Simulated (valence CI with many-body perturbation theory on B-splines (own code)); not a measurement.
## Th7+ in three bases

Computed by configuration interaction combined with many-body perturbation theory (CI+MBPT): five valence electrons over a frozen Dirac-Fock core [Xe] 4f14 5d10, a basis of 9 s, 9 p, 8 d, 6 f, 3 g, 1 h functions for each j, with the one-electron correlation potential Σ1 (screened to all orders), the two-electron term Σ2, the three-electron term Σ3, Breit, model QED; selected single and double excitations, second order for the rest, scaled by the run's own slope (own B-spline code, finite nucleus).

No measured levels were compared; by estimate levels hold to about 250 cm⁻¹ or 0.2 % of their energy and the worst to 1 %, as in measured heavy ions of charge 2 to 7; those with d or f electrons hold less well. Among the levels kept, up to 970 cm⁻¹ of a level comes from second order outside the variational space, and about a tenth of that is noise between levels of different J, which matters for small intervals.

The reference run has the lowest level (6s^2 6p1/2^2 6p3/2) J=3/2 and an ionisation energy of 95.9970 eV. Its largest variational space holds 20000 state functions.

Levels are named by their leading jj configuration (3d3/2^4 stands for four electrons in 3d with j = 3/2), which in mixed levels can hold well under half, so a name can repeat and another be missing. Letters in brackets count levels of one name in rising energy.

Changed runs:
A. basis 6 s, 6 p, 5 d, 3 f, 1 g
B. basis 5 s, 5 p, 4 d, 2 f

Excitation energies of the reference run in cm⁻¹, and shifts in cm⁻¹:

| Level | Reference | A | B |
| --- | --- | --- | --- |
| (6s^2 6p1/2 6p3/2^2) J=3/2 | 67576 | -101 | -422 |
| (6s^2 6p1/2 6p3/2^2) J=5/2 | 75918 | -21 | -179 |
| (6s^2 6p1/2 6p3/2^2) J=1/2 | 89596 | +80 | +231 |
| (5f5/2 6s^2 6p1/2^2) J=5/2 | 115105 | +687 | +1906 |
| (5f7/2 6s^2 6p1/2^2) J=7/2 | 123435 | +746 | +1999 |
| (6s^2 6p3/2^3) J=3/2 | 158090 | -19 | -165 |
| (5f5/2 6s^2 6p1/2 6p3/2) J=7/2 [a] | 179019 | +494 | +1449 |
| (5f5/2 6s^2 6p1/2 6p3/2) J=5/2 [a] | 180405 | +540 | +1501 |
| (5f5/2 6s^2 6p1/2 6p3/2) J=3/2 [a] | 185121 | +532 | +1506 |
| (5f7/2 6s^2 6p1/2 6p3/2) J=9/2 [a] | 186457 | +591 | +1689 |
| (5f7/2 6s^2 6p1/2 6p3/2) J=7/2 [a] | 186886 | +568 | +1518 |
| (5f7/2 6s^2 6p1/2 6p3/2) J=9/2 [b] | 189005 | +556 | +1436 |
| Ionisation energy (eV) | 95.9970 | -0.0382 | -0.1293 |

Time and hardware: 3 timed runs behind this took 2.2 to 5.5 min of wall time each, on one thread of Arm Neoverse V1. The hosts were shared with other jobs, which can slow a run.
